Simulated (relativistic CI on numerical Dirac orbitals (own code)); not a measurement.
## Ra5+: sensitivity of the levels to the model

Base calculation: Dirac-Coulomb-Breit CI, separate exchange-only KLI orbitals for each configuration, model QED, valence Slater integrals scaled by 0.85, P86 correlation energy added to each configuration.

CI space (outside the closed core [Xe] 4f14 5d10): 6s2 6p3, 6s 6p4, 6s2 6p2 6d, 6p5, 6s2 6p2 5f, 6s2 6p2 6f, 6s 6p3 6d, 6s2 6p2 7s, 6s2 6p2 6g, 6s2 6p2 7p, 6s2 6p 5f 6d, 6s 6p3 6f, 6s2 6p 5f2, 6s2 5f2 6d, 6s2 5f3, 6s2 5f2 6f, 6s 6p 5f2 6d, 6s2 5f2 7s. Double excitations out of closed p, d and f shells are left out; levels of such configurations are missing from the list, as are those of other unlisted configurations, and high levels can miss mixing partners.

The lowest level and the first level of each name with at least 55 % of one term (blank where a level has no safe partner in the second run):

| Level | Base (cm⁻¹) | Shift (cm⁻¹) |
| --- | --- | --- |
| 6s2 6p3 2P°_3/2 | 0.0 | 0.0 |
| 6s2 6p3 2D°_5/2 | 55009.4 | +1905.7 |
| 6s2 6p3 2P°_1/2 | 67329.2 | +998.1 |
| 6s2 6p2 5f 4G°_9/2 | 205255.8 | -3423.8 |
| 6s2 6p2 5f 4F°_3/2 | 206152.2 | -3623.5 |
| 6s2 6p2 6d 4D_1/2 | 215734.3 | -2247.8 |
| 6s2 6p2 5f 4D°_1/2 | 219079.4 | -2440.5 |
| 6s2 6p2 6d 4F_7/2 | 220140.5 | -3874.9 |
| 6s2 6p2 5f 2D°_3/2 | 224037.3 | -3276.6 |
| 6s2 6p2 7s 4P_3/2 | 255482.5 | -4961.3 |
| 6s2 6p2 7s 2P_1/2 | 260171.2 | -5293.0 |

At this charge configurations can still be misplaced by up to about 7 % of their energy. Levels and lines within the n = 5 or 6 shells can be off by up to 10 % or somewhat more, and those that change n by about 2 %, since core polarisation is missing. Levels that differ in their count of f electrons can be misplaced by several ten thousand cm⁻¹, since the correlation energy of f electrons is missing or only estimated; rates across such gaps can be off by orders of magnitude.

Q: One thing was changed in a second run, which moved the levels as shown. Which?
A. QED terms removed
B. Slater integrals left unscaled
C. self-excluded LDA correlation estimate
D. Breit term removed
E. configuration mixing switched off

A: E. Configuration mixing switched off. Without mixing, levels that were pushed by configurations of the same parity and J return to their single-configuration places.

LS names give the leading component of a level, which can be under half, so a name can repeat, a term be missing and a line seem to break the LS rules.

Timing: two timed runs behind this took 2.7 s of wall time each, on one thread of Arm Neoverse V2. The hosts were shared with other jobs, which can slow a run.
